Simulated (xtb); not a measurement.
F3Zr (SMILES [F][Zr+]([F])[F]), charge +1, singlet, geometry from GFN2-xTB (such geometries of metal compounds can be far from the true shape) (the multiplicity is a formal guess), atoms displaced at random by about 0.1 Å a coordinate.

Here is a job for xtb.
```
$ xtb mol.xyz --gfn 1 --chrg 1 --opt --json

# file mol.xyz
4

Zr     0.42055979     0.18530728     0.00383379
F      1.56617605    -0.55034141    -0.16984185
F     -0.79989042    -0.74190956     1.24217012
F     -0.86553068     0.26434174    -1.50219715
```

Question: Give the HOMO-LUMO gap at the level GFN1-xTB (xtb 6.7.1).

Answer: 3.67 eV

Question: What is the computed total energy at the end of the optimisation (GFN1-xTB)?

Answer: -16.489430 Ha
